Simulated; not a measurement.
The numbers below are computed, except where a source is named.
Problem. Db+, 104 electrons, occupied as [Rn] 5f14 6d2 7s1 6f1 (not the ground configuration). Level of theory: Dirac Kohn-Sham, BLYP, spin-unpolarised, spherical densities, point nucleus; open shells fill j = l - 1/2 first (a radial shooting solver on a logarithmic mesh with Libxc functionals). Some entries of the table are withheld. Estimate them.

orbital  occ.  eigenvalue (hartree)  <r> (bohr)  r(max) (bohr)
1s1/2       2             -5947.508     0.01100       0.006165
2s1/2       2             -1172.195     0.04529        0.03895
2p1/2       2             -1133.709     0.03589        0.02651
2p3/2       4             -854.5907     0.04810        0.03734
3s1/2       2             -308.1865      0.1191         0.1112
3p1/2       2             -290.9614      0.1110         0.1021
3p3/2       4             -224.4474      0.1328         0.1232
3d3/2       4             -199.1831      0.1136            (1)
3d5/2       6             -186.9873      0.1197            (2)
4s1/2       2             -84.81875      0.2564         0.2464
4p1/2       2             -76.82385      0.2530         0.2416
4p3/2       4             -58.37583      0.2937         0.2810
4d3/2       4                   (3)      0.2862         0.2672
4d5/2       6                   (4)      0.2975         0.2777
4f5/2       6             -27.33056      0.2782         0.2295
4f7/2       8             -26.42936      0.2835         0.2340
5s1/2       2             -20.68841      0.5149         0.4964
5p1/2       2             -17.31017      0.5281         0.5048
5p3/2       4             -12.31808      0.6119         0.5815
5d3/2       4              -7.52192      0.6599         0.6089
5d5/2       6              -6.79772      0.6873         0.6320
6s1/2       2              -3.55254       1.110          1.022
6p1/2       2              -2.48794         (5)          1.095
6p3/2       4              -1.64788         (6)          1.309
5f5/2       6              -1.38676      0.8879         0.7161
5f7/2       8              -1.26422      0.9142         0.7312
7s1/2       1              -0.61709       2.798          2.485
6d3/2       2              -0.56403       2.125          1.712
6d5/2       0              -0.51094       2.262          1.818
6f5/2       1              -0.08612       7.995            (7)
6f7/2       0              -0.08587       8.033            (8)

Solution. 
(1) 3d3/2 r(max) (bohr): 0.09369
(2) 3d5/2 r(max) (bohr): 0.09903
(3) 4d3/2 eigenvalue (hartree): -46.33983
(4) 4d5/2 eigenvalue (hartree): -43.18396
(5) 6p1/2 <r> (bohr): 1.218
(6) 6p3/2 <r> (bohr): 1.481
(7) 6f5/2 r(max) (bohr): 7.112
(8) 6f7/2 r(max) (bohr): 7.145

Run time: the calculation behind this took 0.24 s (wall time) on one thread of Arm Neoverse V2. The host was shared, so the time is rough.
